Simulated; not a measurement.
`C[CH](C)[GaH2]` + `PP` → `P[PH][GaH2]` + `CCC` at 600 K and 1 bar (ligand exchange at a Ga–C bond).

Computed with an electronic-structure code on PBE0-D4/def2-TZVP structures; ΔE is electronic, products minus reactants. CCSD(T)/CBS is the MP2 limit (def2-TZVPP, def2-QZVPP) plus CCSD(T) − MP2 in def2-TZVPP, frozen cores. This one scheme is used for every species. For Ga outer-core shells are correlated without core-valence functions, which leaves a few kJ/mol of doubt a bond. Scalar relativity is left out up to krypton. One conformer a species, not always the lowest.

```csv
species,CCSD(T)/CBS energy (Eh),H − E (kJ/mol),S (J/(mol·K))
`C[CH](C)[GaH2]`,-2043.49535,341.7,446.6
`PP`,-684.26248,128.7,326.0
`P[PH][GaH2]`,-2608.80809,163.1,413.9
`CCC`,-118.98051,315.9,335.6
```

H − E and S are ideal-gas, rigid-rotor, harmonic terms from PBE0-D4/def2-TZVP, for one conformer and one mirror image of each species. 1 Eh = 2625.50 kJ/mol, R = 8.31446 J/(mol·K).

Q: By hand: ΔE, ΔH, ΔS and ΔG.

A: ΔE = (-2608.80809) + (-118.98051) − (-2043.49535) − (-684.26248) = -0.03077 Eh = -80.8 kJ/mol. Δ(H − E) = 163.1 + 315.9 − 341.7 − 128.7 = 8.6, so ΔH = -72.2 kJ/mol. ΔS = 413.9 + 335.6 − 446.6 − 326.0 = -23.1 J/(mol·K). ΔG = -72.2 − 600 × (-23.1)/1000 = -58.3 kJ/mol.

Q: By hand: the equilibrium constant, and the temperature at which ΔG would vanish if ΔH and ΔS stayed fixed.

A: log₁₀ K = −ΔG/(RT ln 10) = 5.1. ΔG = 0 at ΔH/ΔS = 3126 K, far beyond where these terms or the molecules hold.

ΔH outweighs TΔS. A doubt of 5 kJ/mol in ΔE shifts log₁₀ K by 0.4 here. Other conformers and mirror images would add mixing entropy, several J/(mol·K) or more a flexible species. Modes under 60 cm⁻¹, often nearly free rotors, make the harmonic entropy too high. These are equilibria of isolated gas molecules and say nothing of rates. Largest T1 diagnostic: 0.014 (customary marks: 0.02 for closed shells, 0.045 for open ones).

Wall times of runs on species here (6 to 13 atoms): PBE0-D4/def2-TZVPP single point (4 runs), 1.4 to 3.4 s each on 2 to 4 threads; MP2/def2-QZVPP single point (3 runs), 19 to 23 s each on 2 to 4 threads; PBE0-D4/def2-TZVP relaxation (4 runs), 7 s to 1.8 min each on 2 to 4 threads; CCSD(T)/def2-QZVPP single point, 47 s on 2 threads; CCSD(T)/def2-TZVPP single point (4 runs), 4.1 s to 3.2 min each on 2 to 4 threads; PBE0-D4/def2-TZVP vibrational analysis (4 runs), 17 s to 2.5 min each on 2 to 4 threads. The processor was Arm Neoverse V2 (where recorded). Some hosts were shared, and the program was a development build.
